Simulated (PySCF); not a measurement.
Work out the structure from these simulated measurements.

Elements present: C, H, O and P. Monoisotopic mass: 146.0497 u.

* Dipole: 4.02 D [CAM-B3LYP/def2-SVPD]
* NMR, other nuclei: isotropic shieldings of nuclei other than C and H, by class: -345 (1 O), 245 (1 O), 314 (1 P) ppm [GIAO B97-2/pcSseg-1]
* 1H NMR: chemical shifts (computed TMS as zero) by class: 3.08 (2 H), 2.26 (2 H), 1.83 (2 H), 1.38 (2 H), 1.28 (3 H) ppm [GIAO B97-2/pcSseg-1]
* UV, first state: lowest singlet excitation: 4.34 eV (286 nm, f = 0.000) [TDDFT CAM-B3LYP/def2-SVPD]
* UV, strongest line: among the 10 lowest singlet transitions: S10 at 8.10 eV (153 nm, f = 0.048) [TDDFT CAM-B3LYP/def2-SVPD]
* 13C NMR: chemical shifts (computed TMS as zero) by class: 207.1 (1 C), 38.0 (2 C), 31.4 (2 C), 16.6 (1 C) ppm [GIAO B97-2/pcSseg-1]
* Rotational structure: rotational constants A, B, C: 2.657, 0.994, 0.917 GHz [PBE0-D3(BJ)/def2-SVP]

Electronic properties: PySCF, gas phase, density fitting. Levels stand in brackets. Geometry: PBE0-D3(BJ)/def2-SVP, one conformer, isolated molecule. NMR classes are plain means over equivalent atoms (diastereotopic ones count apart unless rotation or inversion swaps them), as if these changed places fast.

Question: Which formula fits the mass and the elements?

Answer: C6H11O2P (calculated 146.0497). No other formula that holds each of these elements comes within 0.0003 u with a fitting electron parity and a possible valence count.

Question: Propose a structure and show how it fits.

Answer: Numbering: `[CH3:1][P:2]1(=[O:3])[CH2:4][CH2:5][C:6](=[O:7])[CH2:8][CH2:9]1`. 6 carbons fall into 4 classes; from least to most shielded: ketone carbonyl carbon [C6] (207.1 ppm), sp3 carbon next to a carbonyl [C5/C8] (38.0 ppm, 2 C), ring sp3 carbon bound to phosphorus [C4/C9] (31.4 ppm, 2 C), chain sp3 carbon bound to phosphorus [C1] (16.6 ppm). Hydrogen classes from least to most shielded: 2 H on 2 like atoms (sp3 carbon next to a carbonyl), C5/C8 (3.08 ppm), 2 H on 2 like atoms (sp3 carbon next to a carbonyl), C5/C8 (2.26 ppm), 2 H on 2 like atoms (sp3 carbon bound to phosphorus), C4/C9 (1.83 ppm), 2 H on 2 like atoms (sp3 carbon bound to phosphorus), C4/C9 (1.38 ppm), 3 H on an sp3 carbon bound to phosphorus, C1 (1.28 ppm, a mean of values up to 0.8 ppm apart in this geometry). The other shieldings belong to: -345 ppm, ketone oxygen [O7]; 245 ppm, phosphoryl oxygen [O3]; 314 ppm, phosphoryl phosphorus [P2]. The optimised geometry has point group Cs and is an asymmetric top. Structure: `CP1(=O)CCC(=O)CC1`. Computed isomers that give other values at the same levels: `O=P(O)(C1CC1)C1CC1` (lowest singlet excitation: 7.38 eV (168 nm, f = 0.017)). The assignments are read from this structure; whether some other isomer fits the data as well wasn't checked.

Wall times with 20 atoms in the input: B97-2/pcSseg-1 NMR shielding, 37 s; PBE0-D3(BJ)/def2-SVP geometry optimisation, 2.5 min; TDDFT CAM-B3LYP/def2-SVPD (2 runs), 5 to 7.7 min each. They ran on one thread of AMD EPYC 9R45 or Arm Neoverse V1. This isn't a like-for-like benchmark. The hosts were shared with other jobs.
